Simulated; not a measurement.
The numbers below are computed, except where a source is named.
Neutral antimony, configuration [Kr] 4d10 5s1 5p3 6s1 (not the ground configuration). Code: a radial shooting solver on a logarithmic mesh with Libxc functionals. Model: Dirac Kohn-Sham, BP86, spin-unpolarised, spherical densities, finite nucleus; open shells fill j = l - 1/2 first; Fermi nuclear charge, rms radius 4.6802 fm.

Radial electron density D(r) = 4 pi r^2 rho(r):

| r (bohr) | D(r) (e/bohr) |
|---|---|
| 0.002233 | 6.665 |
| 0.002621 | 8.622 |
| 0.003076 | 11.08 |
| 0.003638 | 14.29 |
| 0.00427 | 18.03 |
| 0.005011 | 22.50 |
| 0.005927 | 27.99 |
| 0.006956 | 33.93 |
| 0.008228 | 40.74 |
| 0.009656 | 47.47 |
| 0.01133 | 53.99 |
| 0.0134 | 60.00 |
| 0.01573 | 64.26 |
| 0.01846 | 66.54 |
| 0.02184 | 66.50 |
| 0.02562 | 64.39 |
| 0.03007 | 61.19 |
| 0.03557 | 58.37 |
| 0.04174 | 58.05 |
| 0.04899 | 61.37 |
| 0.05795 | 68.65 |
| 0.068 | 77.07 |
| 0.0798 | 83.33 |
| 0.0944 | 83.87 |
| 0.1108 | 77.68 |
| 0.13 | 67.95 |
| 0.1538 | 60.16 |
| 0.1805 | 59.69 |
| 0.2135 | 65.46 |
| 0.2505 | 70.01 |
| 0.294 | 66.32 |
| 0.3478 | 52.25 |
| 0.4081 | 35.63 |
| 0.4789 | 24.34 |
| 0.5665 | 21.72 |
| 0.6648 | 24.08 |
| 0.7802 | 25.02 |
| 0.9229 | 21.54 |
| 1.083 | 15.57 |
| 1.271 | 9.881 |
| 1.503 | 5.874 |
| 1.764 | 3.847 |
| 2.07 | 2.788 |
| 2.449 | 2.033 |
| 2.874 | 1.404 |
| 3.373 | 0.8822 |
| 3.99 | 0.5183 |
| 4.682 | 0.3392 |
| 5.539 | 0.2525 |
| 6.5 | 0.1968 |
| 7.628 | 0.1368 |
| 9.023 | 0.07470 |
| 10.59 | 0.03187 |
| 12.43 | 0.01002 |
| 14.7 | 0.002113 |
| 17.25 | 0.0003449 |

D(r) has 4 maxima, at r = 0.0200, 0.0878, 0.257, 0.750 bohr, and minima at 0.0392, 0.168, 0.549 bohr, inside which lie 2.03, 11.18, 28.98 electrons.

Run time: the calculation behind this took 0.21 s of wall time on one thread (processor not recorded).
